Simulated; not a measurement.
Reactions of CH6FNOSi (`NC(O)(F)[SiH3]`).

Computed with an electronic-structure code on PBE0-D4/def2-TZVP structures; ΔE is electronic, products minus reactants. CCSD(T)/CBS is the MP2 limit (def2-TZVPP, def2-QZVPP) plus CCSD(T) − MP2 in def2-TZVPP, frozen cores. This one scheme is used for every species, atoms too. For atomizations the MP2-based limit and the directly extrapolated one differ by several kJ/mol either way, and by 10 to 25 for some Ge, Se and Sn compounds, so smaller differences from it don't rank the levels. No spin–orbit coupling; open shells (•) take unrestricted orbitals. Spin–orbit coupling would lower the free atoms: a little for C, F, O, Si. Bonds to Ga are less sure, by a few kJ/mol each and by 10 to 20 or more in all where they break to atoms, as the def2 sets lack core-valence functions. Scalar relativity is left out up to krypton. Each species was taken in one conformer, which may not be the lowest. Close contacts that the SMILES don't draw, and that count in the energies: Ga···O 2.17 Å in `NC(O)([SiH3])[CH2][GaH2]`.

Order these by ΔE at CCSD(T)/CBS, lowest first. (Estimate.)
A. `NC(O)(F)[SiH3]` + HCl → `OC(F)([SiH3])Cl` + NH₃
B. `NC(O)(F)[SiH3]` → C• + F• + 6 H• + N• + O• + Si•
C. `NC(O)(F)[SiH3]` → `NC(F)[SiH2]O`
D. `NC(O)(F)[SiH3]` → `NCO[SiH2]F`
E. `NC(O)(F)[SiH3]` + H₂S → `NC(F)([SiH3])S` + H₂O
F. `NC(O)(F)[SiH3]` + `[CH3][GaH2]` → `NC(O)([SiH3])[CH2][GaH2]` + H–F

D (-308.5 kJ/mol), C (-138.9 kJ/mol), F (-45.0 kJ/mol), E (-9.0 kJ/mol), A (+7.6 kJ/mol), B (+3809.9 kJ/mol).

Largest T1 diagnostic: 0.013, for `NC(O)([SiH3])[CH2][GaH2]`.

Wall-clock times of runs on species here (2 to 16 atoms): CCSD(T)/def2-QZVPP single point (5 runs), 0.75 to 10 s each on 2 threads; PBE0-D4/def2-TZVP vibrational analysis (11 runs), 0.8 s to 3.2 min each on 2 to 4 threads, plus one NVIDIA H100 GPU for one of the runs. They ran on various AMD EPYC and Arm Neoverse processors (where recorded). Some hosts and some GPUs were shared, and the program was a development build.
